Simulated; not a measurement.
Ionisation of the americium ion Am2+, [Rn] 5f7, to [Rn] 5f6 as the strength of local exchange is varied. Method: scalar-relativistic Kohn-Sham, Slater X-alpha exchange (alpha = 2/3 is LDA exchange), no correlation, spin-polarised, spherical densities, finite nucleus; open shells are filled with parallel spins first (spin-orbit coupling, left out, can overturn this in heavy ions); Fermi nuclear charge, rms radius 5.9048 fm; computed with a radial shooting solver on a logarithmic mesh with Libxc functionals.

alpha = 0.667: E(Am2+) (hartree) -30340.9820; exchange (hartree) -475.5373; IE (eV) 22.828; -e of the level emptied (eV) 16.221 (5f); <r> of it (bohr) 1.314
alpha = 0.689: E(Am2+) (hartree) -30356.8054; exchange (hartree) -491.4916; IE (eV) 23.359; -e of the level emptied (eV) 16.697 (5f); <r> of it (bohr) 1.306
alpha = 0.701: E(Am2+) (hartree) -30365.4400; exchange (hartree) -500.2012; IE (eV) 23.651; -e of the level emptied (eV) 16.959 (5f); <r> of it (bohr) 1.301
alpha = 0.705: E(Am2+) (hartree) -30368.3188; exchange (hartree) -503.1055; IE (eV) 23.748; -e of the level emptied (eV) 17.048 (5f); <r> of it (bohr) 1.300
alpha = 0.787: E(Am2+) (hartree) -30427.3967; exchange (hartree) -562.7672; IE (eV) 25.802; -e of the level emptied (eV) 18.910 (5f); <r> of it (bohr) 1.270
alpha = 0.848: E(Am2+) (hartree) -30471.4230; exchange (hartree) -607.3023; IE (eV) 27.387; -e of the level emptied (eV) 20.362 (5f); <r> of it (bohr) 1.250
alpha = 0.987: E(Am2+) (hartree) -30571.9932; exchange (hartree) -709.2691; IE (eV) 31.174; -e of the level emptied (eV) 23.870 (5f); <r> of it (bohr) 1.209

NIST Atomic Spectra Database: 21.7 +/- 0.4 eV (semi-empirical). The central value is not met in this range of alpha. Open shells are spherical and high-spin; term and fine-structure splittings are not resolved. Spin-orbit splitting is averaged out at the scalar-relativistic level.

Cost: 14 timed runs behind this needed 0.39 to 0.43 s of wall time each (median 0.41 s), on one thread (processor not recorded).
